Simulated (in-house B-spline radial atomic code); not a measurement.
Orbital energies and mean radii along the 87-electron series, configuration [Xe] 4f14 5d10 5f7 6s2. The effective charge is n√(-2ε), a non-relativistic measure. Computed with a B-spline radial code for spherical atoms: Dirac-Hartree-Fock, average of the configuration, finite nuclei.

For ions that NIST doesn't list, the configuration is carried over from the isoelectronic series.

```tsv
ion	Z	energy of 5f5/2 (Eh)	mean radius of 5f5/2 (bohr)	energy of 5p3/2 (Eh)	mean radius of 5p3/2 (bohr)	effective charge of 5f5/2
No15+	102	-10.707	0.81277	-22.016	0.63423	23.137
Lr16+	103	-11.865	0.78598	-23.553	0.62229	24.357
Rf17+	104	-13.07	0.76131	-25.139	0.61078	25.564
Db18+	105	-14.32	0.73848	-26.773	0.59965	26.758
Sg19+	106	-15.615	0.71726	-28.454	0.58891	27.942
Bh20+	107	-16.954	0.69747	-30.182	0.57853	29.115
Hs21+	108	-18.338	0.67894	-31.957	0.56849	30.28
Mt22+	109	?	?	?	?	?
Ds23+	110	?	?	?	?	?
Rg24+	111	-22.749	0.62969	-37.561	0.54028	33.726
Cn25+	112	?	?	?	?	?
Fl27+	114	-27.548	0.58801	-43.582	0.51466	37.114
Mc28+	115	-29.233	0.57547	-45.68	0.50663	38.232
Lv29+	116	-30.96	0.56352	-47.825	0.49883	39.345
Ts30+	117	-32.729	0.55211	-50.016	0.49127	40.453
Og31+	118	-34.54	0.54121	-52.252	0.48392	41.557
```

(1) Fill in the row of Mt22+.

(2) Fill in the row of Ds23+.

(3) Fill in the row of Cn25+.

(4) How does the screening of 5f5/2 change?

## Answers

(1) energy of 5f5/2 (Eh): -19.765; mean radius of 5f5/2 (bohr): 0.66154; energy of 5p3/2 (Eh): -33.779; mean radius of 5p3/2 (bohr): 0.55878; effective charge of 5f5/2: 31.436.

(2) energy of 5f5/2 (Eh): -21.235; mean radius of 5f5/2 (bohr): 0.64515; energy of 5p3/2 (Eh): -35.647; mean radius of 5p3/2 (bohr): 0.54938; effective charge of 5f5/2: 32.585.

(3) energy of 5f5/2 (Eh): -24.306; mean radius of 5f5/2 (bohr): 0.61505; energy of 5p3/2 (Eh): -39.522; mean radius of 5p3/2 (bohr): 0.53147; effective charge of 5f5/2: 34.861.

(4) Z less the effective charge goes from 78.86 at Z = 102 to 76.44 at Z = 118.

Run times: 16 timed runs behind this took 0.6 to 2.5 s of wall time each (median 1.4 s), on one thread (processor not recorded).
